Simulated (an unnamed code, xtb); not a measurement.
**Relative energy of two structures of C2H3B2F**

Structure I is `CB=C=BF`, a singlet and structure II is a singlet given by its coordinates. Both are isolated molecules in the gas phase, relaxed with B3LYP-D3(BJ)/def2-SVP.

I (Å):

```xyz
8

C    -2.9751    0.1212   -0.6004
C    -0.9407    1.7060    0.7149
B    -1.8989    0.9592    0.0950
B     0.0135    2.4529    1.3351
F     0.9164    3.1599    1.9221
H    -3.9621    0.2801   -0.1345
H    -3.0570    0.3891   -1.6672
H    -2.7404   -0.9547   -0.5382
```

II (Å):

```xyz
8

C    -1.2967    1.3201   -0.5820
C    -2.5421    0.5726    0.5479
B    -2.2485    2.0342    0.3399
B    -1.0802    0.2167    0.4252
F    -2.6608    3.2438    0.6857
H    -1.1008    1.3657   -1.6587
H    -0.2855   -0.6128    0.7523
H    -3.4455   -0.0417    0.4687
```

Close contacts (Å): C1–B3 1.51, C1–B4 1.51, C2–B3 1.51, C2–B4 1.51, B3–F5 1.32, C1–H6 1.10, C2–H8 1.10, B4–H7 1.19.

Q: Which of the two would you expect CCSD(T)/def2-SVP + ΔMP2/def2-TZVPP electronic energies to favour?

A: Structure II; the calculation gives E(II) − E(I) = −4.37 kJ/mol.

How the difference moves with the method:

| level | geometry | E(II) − E(I) (kJ/mol) | departure from the last row (kJ/mol) | job, with rough time for the two |
| --- | --- | --- | --- | --- |
| B3LYP-D3(BJ)/def2-SVP | B3LYP-D3(BJ)/def2-SVP | +5.71 | +10.09 | optimisation, 38 s |
| HF/def2-SVP | B3LYP-D3(BJ)/def2-SVP | −14.93 | −10.55 | part of the CCSD(T) run |
| MP2/def2-SVP | B3LYP-D3(BJ)/def2-SVP | −15.56 | −11.18 | part of the CCSD(T) run |
| CCSD(T)/def2-SVP | B3LYP-D3(BJ)/def2-SVP | −16.07 | −11.70 | single point |
| CCSD(T)/def2-SVP + ΔMP2/def2-TZVPP | B3LYP-D3(BJ)/def2-SVP | −4.37 |  | single point, 36 s |

B3LYP-D3(BJ)/def2-SVP puts the two in the other order. The largest departure from CCSD(T)/def2-SVP + ΔMP2/def2-TZVPP is that of CCSD(T)/def2-SVP, 11.70 kJ/mol. Levels run at GFN2-xTB geometries aren't shown. The last row adds to CCSD(T) the change of the MP2 difference between the two basis sets, here +11.70 kJ/mol.

With harmonic frequencies from B3LYP-D3(BJ)/def2-SVP (ideal gas, rigid rotor, one conformer each, 298.15 K, 1 atm): the zero-point term adds −3.20 kJ/mol; ΔH is −10.73 and ΔG −6.65 kJ/mol.

The correlated steps freeze 5 core orbitals. Run with the unnamed code; the last row on 1 thread of AMD EPYC 7R43 64-Core Processor (Zen 3) on a shared host.

Cost: 14 timed runs behind this (inputs of 8 atoms), on one thread of AMD EPYC 7R43 (Zen 3). The machines were shared, and the unnamed code was a development build.
